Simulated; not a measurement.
Reactions of `C[Si](C)(N)N`.

Calculated with an electronic-structure code (gas phase, PBE0-D4/def2-TZVP geometries, no zero-point term in ΔE). CCSD(T)/CBS is the MP2 limit (def2-TZVPP, def2-QZVPP) plus CCSD(T) − MP2 in def2-TZVPP, frozen cores. This one scheme is used for every species. DFT in def2-TZVPP. B3LYP here is the variant with VWN-RPA as its local correlation; programs differ in this. One conformer a species, not always the lowest.

| reaction | CCSD(T)/CBS(def2) (kJ/mol) |
| --- | --- |
| `C[Si](C)(N)N` + CH₄ → `C[Si](C)(C)N` + NH₃ | ? |
| `C[Si](C)(N)N` → `C[SiH](N)CN` | 159 |
| `C[Si](C)(N)N` + `C=CCCC` → `C=CC(C)CC` + `C[SiH](N)N` | 40 |
| `C[Si](C)(N)N` → `C[Si]C` + `NN` | 530 |
| `C[Si](C)(N)N` → `CC(N)[SiH2]N` | 202 |
| `C[Si](C)(N)N` + H₂O → `C[Si](C)(N)O` + NH₃ | -48 |
| `C[Si](C)(N)N` + H₂S → `C[Si](C)(N)S` + NH₃ | -10 |
| `C[Si](C)(N)N` + H–F → `C[Si](C)(N)F` + NH₃ | ? |
| `C[Si](C)(N)N` + H₂ → `C[SiH](N)N` + CH₄ | -21 |
| `C[Si](C)(N)N` → `CNC(N)[SiH3]` | ? |

(1) Fill in the missing values. (Estimate.)

Largest T1 diagnostic: 0.012, for `C[Si]C`.

Results:

(1) The calculation gave: `C[Si](C)(N)N` + CH₄ → `C[Si](C)(C)N` + NH₃: +67.5 kJ/mol; `C[Si](C)(N)N` + H–F → `C[Si](C)(N)F` + NH₃: -100.5 kJ/mol; `C[Si](C)(N)N` → `CNC(N)[SiH3]`: +351.0 kJ/mol.

Wall times of runs on species here: MP2/def2-QZVPP single point (12 runs), 3.5 to 41 s each. They ran on 2 to 8 threads of various AMD EPYC, Arm Neoverse and Intel Xeon processors (where recorded), plus one NVIDIA H100 GPU for 3 of the runs. Some shared hosts and GPUs; development build.
